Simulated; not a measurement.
Reaction (substitution at a C–C bond): `C[CH]([AlH2])CO` + `BN` → `BNCO` + `C[CH2][AlH2]`

Computed with an electronic-structure code on PBE0-D4/def2-TZVP structures; ΔE is electronic, products minus reactants. CBS: MP2 limit from def2 TZ/QZ plus the TZ coupled-cluster correction, frozen cores. This one scheme is used for every species. Functionals use def2-TZVPP. B3LYP here is the variant with VWN-RPA as its local correlation; programs differ in this. One conformer a species, not always the lowest.

| level | ΔE (kJ/mol) | difference from CCSD(T)/CBS |
| --- | --- | --- |
| PBE-D4 | -0.2 | -4.2 |
| r2SCAN-D4 | 0.7 | -3.3 |
| B3LYP-D4 | -0.7 | -4.7 |
| ωB97X-V | 0.7 | -3.3 |
| ωB97M-V | 2.4 | -1.6 |
| PBE | -3.2 | -7.2 |
| r2SCAN | -0.2 | -4.2 |
| PBE0 | -2.4 | -6.4 |
| B3LYP | -5.3 | -9.3 |
| SCS-MP2/def2-TZVPP | 2.0 | -2.0 |
| CCSD/def2-TZVPP | 0.9 | -3.1 |
| CCSD(T)/def2-TZVPP | 1.8 | -2.2 |
| HF/def2-QZVPP | -7.4 | -11.4 |
| MP2/def2-QZVPP | 6.0 | 2.0 |
| SCS-MP2/def2-QZVPP | 3.2 | -0.8 |
| HF/CBS(def2) | -7.4 | -11.4 |
| CCSD(T)/CBS | 4.0 | 0 |

Largest T1 diagnostic among the species: 0.012.

In def2-TZVPP, CCSD(T) changes the Hartree–Fock value by +9.3 kJ/mol (the triples alone add +0.9 kJ/mol) and MP2 changes it by +12.2 kJ/mol. The D4 term adds +4.6 kJ/mol with B3LYP and +2.7 kJ/mol with PBE0; it sums over pairs of atoms, weighted by their polarisabilities, and B3LYP, whose exchange is more repulsive, gets the larger term.

CCSD(T)/CBS has its own doubt, a few kJ/mol and more with outer-core shells, so smaller differences from it don't rank the levels.

Wall times of runs on species here (6 to 14 atoms): PBE-D4/def2-TZVPP single point (4 runs), 0.7 to 2.7 s each on 2 to 4 threads; B97M-V/def2-TZVPP single point (3 runs), 1.8 to 9.5 s each on 2 threads; CCSD(T)/def2-QZVPP single point, 18 s on 2 threads; PBE0-D4/def2-TZVP vibrational analysis (3 runs), 9 s to 1.9 min each on 2 threads. They ran on Arm Neoverse V1 or Arm Neoverse V2 (where recorded). Some hosts were shared, so the times are rough. The program was a development build.
